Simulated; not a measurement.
Input (PBE/def2-TZVPD):

Input:
```yaml
crystal:
  periodic: [false, false, false]
  atoms:
    - {symbol: C, position_ang: [-1.11056998, 0.02553653, -0.04779558]}
    - {symbol: Si, position_ang: [0.64940984, -0.11713465, 0.02966460]}
    - {symbol: H, position_ang: [-1.69010245, 0.94834355, -0.08800704]}
    - {symbol: H, position_ang: [-1.74251990, -0.86510146, -0.05979506]}
    - {symbol: H, position_ang: [1.00430453, 1.40342380, 0.01927110]}
basis:
  gaussian:
    orbitals: def2-TZVPD
hamiltonian:
  xc: {name: PBE}
total_charge: -1
output: {forces: true}
```

Output:

```
WARN dft: RAYON_NUM_THREADS=1 ignored (pool sized by the plan → 1); use --threads N
Functional definition: PBE
integrals: 0.02 GiB planned
602 factors; their error is unknown
mean field: 0.24 GiB planned
mean field evaluation 1: about -8953.8034 eV, gradient 3.7e1 eV
mean field evaluation 2: about -8933.5005 eV, gradient 7.9e1 eV
mean field evaluation 4: about -8957.2143 eV, gradient 6.0e0 eV
mean field evaluation 8: about -8957.3748 eV, gradient 1.4e-1 eV
mean field evaluation 16: about -8957.3607 eV, gradient 8.3e-5 eV
mean field -8957.36067891 eV, -329.1769334328 hartree, gradient 2.2e-5 eV, S^2 0.000000; 0 other end points of the search recorded, 0 dependent functions left out
the calculation of the forces begins
reference -8957.36072071 eV, -329.1769349689 hartree; 12, 12 occupied and 95, 95 virtual orbitals, 602 factors
Total energy: -8957.36072071 eV, -329.1769349689 hartree
Atom 0 at    -1.110570     0.025537    -0.047796 Å, force     0.056069    -0.018939     0.002709 eV/Å
Atom 1 at     0.649410    -0.117135     0.029665 Å, force     0.233286    -0.153339     0.012524 eV/Å
Atom 2 at    -1.690102     0.948344    -0.088007 Å, force    -0.157587     0.278818    -0.011403 eV/Å
Atom 3 at    -1.742520    -0.865101    -0.059795 Å, force    -0.154271    -0.235354    -0.002628 eV/Å
Atom 4 at     1.004305     1.403424     0.019271 Å, force     0.022503     0.128814    -0.001203 eV/Å
Dipole moment:    -0.295745     0.093872    -0.014190 e Å
```
